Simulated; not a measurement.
The protactinium ion Pa2+, configuration [Rn] 5f2 6d1.

Calculated with a radial shooting solver on a logarithmic mesh with Libxc functionals: scalar-relativistic Kohn-Sham, PBE, spin-polarised, spherical densities, point nucleus; open shells are filled with parallel spins first (spin-orbit coupling, left out, can overturn this in heavy ions).

Energy parts (eV):
| part | energy |
|---|---|
| total | -740293.14 |
| kinetic | 867845.63 |
| electron-nucleus | -1870499.25 |
| Hartree | 274943.17 |
| exchange-correlation | -12582.70 |

Orbitals (lengths in bohr, moments of r in powers of bohr; <r^-3> diverges for s and p1/2; r(max) is where P^2 peaks):
1s up: occ. 1; eigenvalue (eV) -113067.6; <1/r> 120.7; r(max) 0.008273; <r> 0.01386
1s down: occ. 1; eigenvalue (eV) -113067.6; <1/r> 120.7; r(max) 0.008273; <r> 0.01386
2s up: occ. 1; eigenvalue (eV) -21062.28; <1/r> 28.41; r(max) 0.04907; <r> 0.05821
2s down: occ. 1; eigenvalue (eV) -21062.27; <1/r> 28.41; r(max) 0.04907; <r> 0.05821
2p up: occ. 3; eigenvalue (eV) -17553.46; <1/r> 23.82; r(max) 0.04184; <r> 0.05413; <r^-3> 45380
2p down: occ. 3; eigenvalue (eV) -17553.45; <1/r> 23.82; r(max) 0.04184; <r> 0.05413; <r^-3> 45380
3s up: occ. 1; eigenvalue (eV) -5306.730; <1/r> 10.48; r(max) 0.1388; <r> 0.1502
3s down: occ. 1; eigenvalue (eV) -5306.573; <1/r> 10.48; r(max) 0.1388; <r> 0.1502
3p up: occ. 3; eigenvalue (eV) -4330.458; <1/r> 9.181; r(max) 0.1414; <r> 0.1543; <r^-3> 10960
3p down: occ. 3; eigenvalue (eV) -4330.295; <1/r> 9.181; r(max) 0.1414; <r> 0.1543; <r^-3> 10960
3d up: occ. 5; eigenvalue (eV) -3472.133; <1/r> 8.530; r(max) 0.1156; <r> 0.1403; <r^-3> 1229
3d down: occ. 5; eigenvalue (eV) -3472.001; <1/r> 8.530; r(max) 0.1156; <r> 0.1403; <r^-3> 1229
4s up: occ. 1; eigenvalue (eV) -1351.617; <1/r> 4.565; r(max) 0.3095; <r> 0.3258
4s down: occ. 1; eigenvalue (eV) -1351.504; <1/r> 4.564; r(max) 0.3095; <r> 0.3258
4p up: occ. 3; eigenvalue (eV) -1032.737; <1/r> 4.023; r(max) 0.3304; <r> 0.3506; <r^-3> 2863
4p down: occ. 3; eigenvalue (eV) -1032.642; <1/r> 4.022; r(max) 0.3304; <r> 0.3506; <r^-3> 2863
4d up: occ. 5; eigenvalue (eV) -707.8430; <1/r> 3.633; r(max) 0.3337; <r> 0.3642; <r^-3> 291.8
4d down: occ. 5; eigenvalue (eV) -707.7397; <1/r> 3.633; r(max) 0.3337; <r> 0.3642; <r^-3> 291.8
4f up: occ. 7; eigenvalue (eV) -361.7192; <1/r> 3.287; r(max) 0.2908; <r> 0.3623; <r^-3> 64.73
4f down: occ. 7; eigenvalue (eV) -361.5589; <1/r> 3.287; r(max) 0.2908; <r> 0.3622; <r^-3> 64.73
5s up: occ. 1; eigenvalue (eV) -307.6844; <1/r> 2.045; r(max) 0.6462; <r> 0.6821
5s down: occ. 1; eigenvalue (eV) -307.1205; <1/r> 2.047; r(max) 0.6459; <r> 0.6815
5p up: occ. 3; eigenvalue (eV) -210.0477; <1/r> 1.764; r(max) 0.7182; <r> 0.7685; <r^-3> 663.7
5p down: occ. 3; eigenvalue (eV) -209.2871; <1/r> 1.767; r(max) 0.7177; <r> 0.7675; <r^-3> 666.1
5d up: occ. 5; eigenvalue (eV) -106.3473; <1/r> 1.455; r(max) 0.8156; <r> 0.9075; <r^-3> 54.48
5d down: occ. 5; eigenvalue (eV) -105.3522; <1/r> 1.459; r(max) 0.8145; <r> 0.9058; <r^-3> 54.79
5f up: occ. 2; eigenvalue (eV) -15.6223; <1/r> 0.8704; r(max) 1.112; <r> 1.538; <r^-3> 4.779
5f down: occ. 0; eigenvalue (eV) -14.3193; <1/r> 0.8719; r(max) 1.108; <r> 1.540; <r^-3> 4.816
6s up: occ. 1; eigenvalue (eV) -59.1077; <1/r> 0.8712; r(max) 1.384; <r> 1.509
6s down: occ. 1; eigenvalue (eV) -57.7470; <1/r> 0.8717; r(max) 1.383; <r> 1.508
6p up: occ. 3; eigenvalue (eV) -35.7689; <1/r> 0.6966; r(max) 1.653; <r> 1.848; <r^-3> 107.2
6p down: occ. 3; eigenvalue (eV) -34.4075; <1/r> 0.6960; r(max) 1.652; <r> 1.850; <r^-3> 107.0
6d up: occ. 1; eigenvalue (eV) -14.4795; <1/r> 0.4549; r(max) 2.329; <r> 2.778; <r^-3> 4.873
6d down: occ. 0; eigenvalue (eV) -13.2859; <1/r> 0.4495; r(max) 2.343; <r> 2.808; <r^-3> 4.715

The highest occupied level is 6d up at -14.479 eV. For comparison, the ionisation energy in NIST's Atomic Spectra Database is 18.6 eV (semi-empirical). In exact Kohn-Sham theory the highest level is minus the ionisation energy, but local and semilocal functionals leave it too shallow, through self-interaction and a potential that decays too fast; potentials with the right tail come closer. Spin moment in Bohr magnetons: 3. Summed over all electrons, <r^2> = 62.32 bohr^2, which gives a Langevin (diamagnetic) susceptibility term of -49.4 x 10^-6 cm^3/mol.

Time and hardware: the calculation behind this took 0.4 s of wall time on one thread (processor not recorded).
